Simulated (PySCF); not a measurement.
# Calculated properties of `C/C=C\C[SiH2][SiH2]NC`

Species: C5H15NSi2.
Geometry (PBE0-D3(BJ)/def2-SVP, Å), atoms numbered from 1 in this order:
```xyz
23
C5H15NSi2 angstrom
C     -3.2656    0.7624    1.3665
C     -3.3846    0.5249   -0.1024
C     -2.8299   -0.4711   -0.8086
C     -1.9362   -1.5544   -0.2978
Si    -0.1059   -1.1329   -0.6090
Si     0.4890    0.7962    0.5968
N      2.1645    1.1691    0.3409
C      3.2568    0.2464    0.5272
H     -2.7247    1.7025    1.5708
H     -4.2591    0.8668    1.8331
H     -2.7303   -0.0434    1.8885
H     -3.9882    1.2535   -0.6560
H     -3.0072   -0.4791   -1.8906
H     -2.1517   -2.5108   -0.8024
H     -2.0607   -1.7257    0.7836
H      0.1169   -0.9013   -2.0727
H      0.7509   -2.2989   -0.2072
H      0.0931    0.5653    2.0355
H     -0.2881    1.9837    0.1252
H      2.4334    2.1432    0.4253
H      2.9384   -0.7739    0.2584
H      4.1073    0.4942   -0.1302
H      3.6409    0.1985    1.5656
```

Some functional groups and rings: C=C double bond, Si–H bond and C–Si bond.

PBE0-D3(BJ)/def2-SVP geometry optimisation, gas phase (PySCF):

| Quantity | Value |
| --- | --- |
| Point group | C1 |
| Rotational constants A, B, C | 2.322, 0.687, 0.572 GHz |

CAM-B3LYP/def2-SVPD ground state, ΔSCF and vertical TDDFT (core frozen in the response) (PySCF):

| Property | Result |
| --- | --- |
| Dipole moment | 0.82 D |
| HOMO energy | -7.91 eV |
| LUMO energy | 0.81 eV |
| HOMO–LUMO gap | 8.72 eV |
| Lowest singlet excitation | 5.47 eV (226 nm, f = 0.001) |
| Strongest line among the 10 lowest singlet transitions | S4 at 6.56 eV (189 nm, f = 0.238) |
| Lowest triplet excitation (Tamm–Dancoff) | 4.17 eV |
| Static isotropic polarisability | 126.7 au |
| Vertical ionisation energy | 8.52 eV |
| Electronic spatial extent ⟨r²⟩ about the centre of nuclear charge | 2082 bohr² |

PBE0/pcSseg-1 ground state and GIAO shieldings, non-relativistic (PySCF):

| Item | Value |
| --- | --- |
| Lowest Hirshfeld atomic charge | -0.24 e on N7 |
| Highest Hirshfeld atomic charge | +0.26 e on Si6 |
| 13C chemical shifts (computed TMS as zero) by class | 134.4 (C3), 131.8 (C2), 33.1 (C8), 15.3 (C1), 9.8 (C4) ppm |
| 1H chemical shifts (computed TMS as zero) by class | 5.65 (H13), 5.41 (H12), 4.82 (H18/H19), 4.05 (H16/H17), 2.58 (H21/H22/H23), 1.71 (H14/H15), 1.50 (H9/H10/H11), -0.50 (H20) ppm |
| Isotropic shieldings of nuclei other than C and H, by class | 262 (N7), 397 (Si6), 423 (Si5) ppm |
| Mayer bond orders between heavy atoms | C1–C2 1.07, C2–C3 1.93, C3–C4 1.04, C4–Si5 0.89, Si5–Si6 0.90, Si6–N7 1.01, N7–C8 0.97 |

From delta-SCF UKS SCAN, pcX-2 on the ionised atom, pcseg-1 elsewhere, spin-free X2C; 2p3/2 from a spin–orbit splitting computed afterwards within the 2p shell (PySCF):

| Property | Result |
| --- | --- |
| Core binding energies | Si2p3/2 105.9 (Si5), Si2p3/2 106.3 (Si6), C1s 289.8 (C2), C1s 290.0 (C3), C1s 290.1 (C4), C1s 290.5 (C1), C1s 291.5 (C8), N1s 404.2 (N7), Si1s 1845.6 (Si5), Si1s 1846.1 (Si6) eV |

Monoisotopic mass from the formula: 145.0743 u.

The dipole equals about 2.7 × 10⁻³⁰ C·m (1 D = 3.33564 × 10⁻³⁰ C·m). The largest Löwdin shares of the HOMO are 0.38 on N7, 0.11 on Si6, 0.07 on Si5 and 0.07 on C8. The principal polarisabilities are 104.8, 128.7 and 146.7 au; their mean is the isotropic value. A dipole of 0.82 D is allowed in C1, and pure rotational transitions are dipole-allowed.

One conformer (not necessarily the lowest) at the PBE0-D3(BJ)/def2-SVP geometry, without solvent or vibrations. NMR classes are plain means over equivalent atoms (diastereotopic ones count apart unless rotation or inversion swaps them), as if these changed places fast; in this geometry the members of some classes differ.

Time and hardware: 4 timed runs behind this (inputs of 23 atoms) needed 81 s to 13 min of wall time each, on one thread of Arm Neoverse N1. Among them: PBE0/pcSseg-1 NMR shielding, 81 s; PBE0-D3(BJ)/def2-SVP geometry optimisation, 6.8 min; TDDFT CAM-B3LYP/def2-SVPD, 13 min. Each time covers all that its run computed. The hosts were shared with other jobs, which can slow a run.
